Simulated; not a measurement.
## Nudged elastic band run: CH₈GaN

Input file:

```yaml
crystal:
  periodic: [false, false, false]
  atoms:
    - { symbol: Ga, position_ang: [-0.05761, -0.188843, 0.408116] }
    - { symbol: C, position_ang: [0.077283, 0.443304, 2.301869] }
    - { symbol: H, position_ang: [-0.836174, 0.22244, 2.87997] }
    - { symbol: H, position_ang: [0.9374, -0.002673, 2.82974] }
    - { symbol: H, position_ang: [0.216811, 1.537295, 2.32629] }
    - { symbol: H, position_ang: [1.275439, -0.275139, -0.453081] }
    - { symbol: H, position_ang: [-1.421482, 0.056017, -0.370366] }
    - { symbol: "N", position_ang: [-0.309346, -2.330852, 0.767139] }
    - { symbol: H, position_ang: [-0.436705, -2.836906, -0.111195] }
    - { symbol: H, position_ang: [0.506157, -2.728377, 1.237166] }
    - { symbol: H, position_ang: [-1.125973, -2.517468, 1.35225] }
basis:
  gaussian: { orbitals: def2-SVP }
hamiltonian:
  xc: b3lyp
  dispersion: d4
neb:
  order_check: false
  images: 5
  f_tol: 0.03
  max_iterations: 60
  final_atoms:
    - { symbol: Ga, position_ang: [0.01636284, -0.76010322, -0.54687301] }
    - { symbol: C, position_ang: [-0.14696474, 0.15270346, 2.91915773] }
    - { symbol: H, position_ang: [-1.00529977, 0.33820206, 3.58030596] }
    - { symbol: H, position_ang: [0.78537714, 0.21086256, 3.4985439] }
    - { symbol: H, position_ang: [-0.12848069, 0.92029089, 2.13030928] }
    - { symbol: H, position_ang: [1.47418825, -0.1988423, -0.62587181] }
    - { symbol: H, position_ang: [-1.29619, -0.02646724, -0.9797655] }
    - { symbol: "N", position_ang: [-0.17271952, -2.452205, 0.10308473] }
    - { symbol: H, position_ang: [-1.06187858, -2.93067595, 0.20393743] }
    - { symbol: H, position_ang: [0.59883523, -3.03058335, 0.41934935] }
    - { symbol: H, position_ang: [-0.23743015, -0.84438391, 2.46571993] }
  initial_path:
    images:
      - { positions_ang: [[-0.05761, -0.188843, 0.408116], [0.077283, 0.443304, 2.301869], [-0.836174, 0.22244, 2.87997], [0.9374, -0.002673, 2.82974], [0.216811, 1.537295, 2.32629], [1.275439, -0.275139, -0.453081], [-1.421482, 0.056017, -0.370366], [-0.309346, -2.330852, 0.767139], [-0.436705, -2.836906, -0.111195], [0.506157, -2.728377, 1.237166], [-1.125973, -2.517468, 1.35225]] }
      - { positions_ang: [[-0.0558848, -0.14081401, 0.2615518], [0.04887168, 0.31145978, 2.29996616], [-0.88676774, 0.05393095, 2.81961343], [0.88919708, -0.20821301, 2.77923803], [0.20871781, 1.38814111, 2.42478251], [1.28061542, -0.19203981, -0.58330875], [-1.42292495, -0.00466112, -0.50953205], [-0.28805327, -2.26095933, 0.76427046], [-0.50628417, -2.85356553, -0.02603656], [0.35837292, -2.59972724, 1.4075425], [-0.80005999, -2.11475378, 1.52981047]] }
      - { positions_ang: [[-0.05415959, -0.09278502, 0.1149876], [0.02046037, 0.17961556, 2.29806332], [-0.93736147, -0.11457809, 2.75925687], [0.84099417, -0.41375303, 2.72873607], [0.20062462, 1.23898723, 2.52327502], [1.28579183, -0.10894063, -0.71353649], [-1.42436789, -0.06533925, -0.64869811], [-0.26676055, -2.19106665, 0.76140191], [-0.57586334, -2.87022507, 0.05912189], [0.21058883, -2.47107749, 1.577919], [-0.47414697, -1.71203956, 1.70737094]] }
      - { positions_ang: [[-0.05243439, -0.04475602, -0.0315766], [-0.00795095, 0.04777134, 2.29616048], [-0.98795521, -0.28308714, 2.6989003], [0.79279125, -0.61929304, 2.6782341], [0.19253143, 1.08983334, 2.62176752], [1.29096825, -0.02584144, -0.84376424], [-1.42581084, -0.12601737, -0.78786416], [-0.24546782, -2.12117398, 0.75853337], [-0.64544251, -2.8868846, 0.14428033], [0.06280475, -2.34242773, 1.7482955], [-0.14823396, -1.30932535, 1.88493141]] }
      - { positions_ang: [[-0.02950198, -0.28320509, -0.20334207], [-0.05428888, 0.08274872, 2.50382623], [-0.99373673, -0.07599074, 2.99270219], [0.79031988, -0.34257451, 2.9516707], [0.08552739, 1.03331919, 2.45794811], [1.35204158, -0.0835084, -0.77113343], [-1.38260389, -0.092834, -0.85183128], [-0.22121839, -2.23151765, 0.54005049], [-0.78425453, -2.90148172, 0.16416603], [0.24148158, -2.57181294, 1.30531345], [-0.17796602, -1.15434487, 2.07852758]] }
      - { positions_ang: [[-0.00656957, -0.52165415, -0.37510754], [-0.10062681, 0.11772609, 2.71149198], [-0.99951825, 0.13110566, 3.28650407], [0.78784851, -0.06585597, 3.2251073], [-0.02147665, 0.97680504, 2.2941287], [1.41311492, -0.14117535, -0.69850262], [-1.33939694, -0.05965062, -0.91579839], [-0.19696896, -2.34186133, 0.32156761], [-0.92306656, -2.91607883, 0.18405173], [0.4201584, -2.80119814, 0.8623314], [-0.20769808, -0.99936439, 2.27212376]] }
      - { positions_ang: [[0.01636284, -0.76010322, -0.54687301], [-0.14696474, 0.15270346, 2.91915773], [-1.00529977, 0.33820206, 3.58030596], [0.78537714, 0.21086256, 3.4985439], [-0.12848069, 0.92029089, 2.13030928], [1.47418825, -0.1988423, -0.62587181], [-1.29619, -0.02646724, -0.9797655], [-0.17271952, -2.452205, 0.10308473], [-1.06187858, -2.93067595, 0.20393743], [0.59883523, -3.03058335, 0.41934935], [-0.23743015, -0.84438391, 2.46571993]] }
```

Run as:

```bash
$ dft run input.yaml --threads 2 --pin off --max-ram 3072MiB --backend cpu --events-out ev --progress --plain --runs-dir out
```

Output, in part (warnings, iteration lines, the closing report on the highest movable image, with atoms numbered from 0):

```
NEB end point (image 0): max|allowed force component| = 1.425e-3 eV/Å (the criterion of neb.relax_end_points is 1.000e-2)
NEB end point (image 6): max|allowed force component| = 7.111e-3 eV/Å (the criterion of neb.relax_end_points is 1.000e-2)
NEB iter   1: max|band force component| = 9.095e0 eV/Å  barrier→ = 5.1450 eV  barrier← = 4.9634 eV  Δτ_max = 0.2000 Å  (177 SCF iters)
NEB iter   2: max|band force component| = 3.302e0 eV/Å  barrier→ = 3.3334 eV  barrier← = 3.1518 eV  Δτ_max = 0.2000 Å  (142 SCF iters)
NEB iter   3: max|band force component| = 1.940e0 eV/Å  barrier→ = 2.6398 eV  barrier← = 2.4581 eV  Δτ_max = 0.1981 Å  (135 SCF iters)
NEB iter   4: max|band force component| = 1.117e0 eV/Å  barrier→ = 2.1427 eV  barrier← = 1.9610 eV  Δτ_max = 0.1953 Å  (132 SCF iters)
NEB iter   5: max|band force component| = 5.283e-1 eV/Å  barrier→ = 1.8674 eV  barrier← = 1.6857 eV  Δτ_max = 0.1953 Å  (130 SCF iters)
NEB iter   6: max|band force component| = 4.456e-1 eV/Å  barrier→ = 1.7473 eV  barrier← = 1.5656 eV  CI = image 3  Δτ_max = 0.1963 Å  (126 SCF iters)
NEB iter   7: max|band force component| = 3.198e-1 eV/Å  barrier→ = 1.7057 eV  barrier← = 1.5240 eV  CI = image 3  Δτ_max = 0.1357 Å  (126 SCF iters)
NEB iter   8: max|band force component| = 2.163e-1 eV/Å  barrier→ = 1.6657 eV  barrier← = 1.4840 eV  CI = image 3  Δτ_max = 0.1446 Å  (127 SCF iters)
NEB iter   9: max|band force component| = 1.560e-1 eV/Å  barrier→ = 1.6455 eV  barrier← = 1.4638 eV  CI = image 3  Δτ_max = 0.0580 Å  (126 SCF iters)
NEB iter  10: max|band force component| = 1.527e-1 eV/Å  barrier→ = 1.6391 eV  barrier← = 1.4575 eV  CI = image 3  Δτ_max = 0.0461 Å  (121 SCF iters)
NEB iter  11: max|band force component| = 7.610e-2 eV/Å  barrier→ = 1.6362 eV  barrier← = 1.4545 eV  CI = image 3  Δτ_max = 0.0298 Å  (120 SCF iters)
NEB iter  12: max|band force component| = 2.637e-2 eV/Å  barrier→ = 1.6349 eV  barrier← = 1.4532 eV  CI = image 3  Δτ_max = 0.0000 Å  (246 SCF iters)
Total energy: -55027.41167726 eV, -2022.2200802199 hartree
Atom 0 at     0.009250    -0.386695     0.073963 Å, force    -0.002646     0.018630    -0.012120 eV/Å
Atom 1 at    -0.117554    -0.001094     2.309571 Å, force    -0.011752    -0.007232    -0.025098 eV/Å
Atom 2 at    -1.027724    -0.102218     2.924306 Å, force     0.004143     0.002683     0.001232 eV/Å
Atom 3 at     0.773903    -0.109251     2.947179 Å, force     0.006139    -0.001939     0.013519 eV/Å
Atom 4 at    -0.121666     1.053319     1.967088 Å, force     0.011648    -0.002619     0.008021 eV/Å
Atom 5 at     1.484657    -0.065129    -0.340301 Å, force    -0.000566     0.006583     0.002838 eV/Å
Atom 6 at    -1.309380     0.177457    -0.553818 Å, force    -0.006838    -0.002715    -0.005551 eV/Å
Atom 7 at    -0.198825    -2.248200     0.772412 Å, force    -0.008709    -0.019290     0.018755 eV/Å
Atom 8 at    -1.069297    -2.757846     0.620301 Å, force     0.004808     0.001972    -0.009152 eV/Å
Atom 9 at     0.584339    -2.899485     0.722806 Å, force     0.005739    -0.010689    -0.000582 eV/Å
Atom 10 at    -0.181903    -1.282060     1.724390 Å, force    -0.001966     0.014615     0.008139 eV/Å
Dipole moment:    -0.043230    -0.370300     0.078373 e Å
```

The run converged. Neighbouring images differ by up to 1.4 eV, so the band resolves the path poorly. A vibrational analysis at the climbing image gives one clearly imaginary mode, 1533i cm⁻¹: a first-order saddle point. The orbitals stay closed-shell, which can raise the energy where a bond breaks towards radicals; this wasn't checked here.

Final band (atoms are numbered from 1 in the order of the input):

```json
{"image": "0", "path coordinate (Å)": "0.00", "energy (eV)": "0.00", "Ga1–C2 (Å)": "2.00", "N8–H11 (Å)": "1.02", "C2–H11 (Å)": "3.33"}
{"image": "1", "path coordinate (Å)": "0.96", "energy (eV)": "0.01", "Ga1–C2 (Å)": "2.00", "N8–H11 (Å)": "1.02", "C2–H11 (Å)": "3.03"}
{"image": "2", "path coordinate (Å)": "1.92", "energy (eV)": "0.19", "Ga1–C2 (Å)": "2.02", "N8–H11 (Å)": "1.02", "C2–H11 (Å)": "2.30"}
{"image": "3", "path coordinate (Å)": "2.89", "energy (eV)": "1.63", "Ga1–C2 (Å)": "2.27", "N8–H11 (Å)": "1.36", "C2–H11 (Å)": "1.41"}
{"image": "4", "path coordinate (Å)": "3.60", "energy (eV)": "0.55", "Ga1–C2 (Å)": "2.73", "N8–H11 (Å)": "2.03", "C2–H11 (Å)": "1.11"}
{"image": "5", "path coordinate (Å)": "4.31", "energy (eV)": "0.23", "Ga1–C2 (Å)": "3.16", "N8–H11 (Å)": "2.51", "C2–H11 (Å)": "1.10"}
{"image": "6", "path coordinate (Å)": "5.03", "energy (eV)": "0.18", "Ga1–C2 (Å)": "3.59", "N8–H11 (Å)": "2.86", "C2–H11 (Å)": "1.10"}
```

Time of the run: 2.7 min on 2 threads of Arm Neoverse V1, on a shared host, peak memory 0.22 GiB.
